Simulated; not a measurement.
Isolated molecules relaxed with PBE0-D4/def2-TZVP; ΔE leaves out vibrations. CCSD(T)/CBS is the MP2 limit (def2-TZVPP, def2-QZVPP) plus CCSD(T) − MP2 in def2-TZVPP, frozen cores. Functionals use def2-TZVPP. B3LYP here is the variant with VWN-RPA as its local correlation; programs differ in this. Each species was taken in one conformer, which may not be the lowest.

Consider the ligand exchange at the Si–C bond: `O[SiH2]C1=NC1` + `C=C[SiH](O)O` → `C=C[SiH](O)O[SiH2]O` + `C1=NC1`.

```csv
level,ΔE (kJ/mol)
B3LYP,-101.4
HF/CBS(def2),-120.2
```

(1) What does CCSD(T)/CBS give? (Estimate.)

Largest T1 diagnostic among the species: 0.012.

Answers

(1) The program gave: -107.2 kJ/mol. The listed levels differ from it by 5.8, -13.0 kJ/mol.

From PBE to PBE0 (25 % exact exchange), in def2-TZVPP and without D4, ΔE moves by −7.2 kJ/mol. In def2-TZVPP, CCSD(T) changes the Hartree–Fock value by +11.4 kJ/mol (the triples alone add +2.1 kJ/mol) and MP2 changes it by +12.5 kJ/mol.

CCSD(T)/CBS has its own doubt, a few kJ/mol and more with outer-core shells, so smaller differences from it don't rank the levels.

Wall-clock times of runs on species here: PBE0-D4/def2-TZVP vibrational analysis (2 runs), 30 s to 2.1 min each. They ran on 2 to 4 threads of Arm Neoverse V1 or Arm Neoverse V2. Shared hosts; development build.
